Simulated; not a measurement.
C2HO, SMILES `C#C[O+]` (charge 1, multiplicity 1).

Cartesian coordinates (Å):
```xyz
4

C     -0.7482    -0.2870     0.2536
C      0.5865     0.0414     0.0450
O      1.7098     0.1508     0.0911
H     -1.5480     0.0949    -0.3897
```
Charge +1, spin multiplicity 1.

Frozen-core energies in 6-31g from the program at a geometry from B3LYP-D3(BJ)/def2-TZVP; the HF reference has <S^2> = 0.00 and the T1 diagnostic is 0.023.

```json
[
 {"level": "HF", "energy (Ha)": "-150.62000"},
 {"level": "MP2", "energy (Ha)": "-150.90980"},
 {"level": "CCSD", "energy (Ha)": "-150.91875"},
 {"level": "CCSD(T)", "energy (Ha)": "-150.93115"}
]
```

Estimate the energies of CCSDT, CCSDT(Q) and CCSDTQ, and give each level's difference from CCSDTQ.


| level | energy (Ha) | difference from CCSDTQ (mHa) |
|---|---|---|
| MP2 | -150.90980 | 24.70 |
| CCSD | -150.91875 | 15.75 |
| CCSD(T) | -150.93115 | 3.34 |
| CCSDT | -150.93278 | 1.71 |
| CCSDT(Q) | -150.93475 | -0.26 |
| CCSDTQ | -150.93449 | 0.00 |
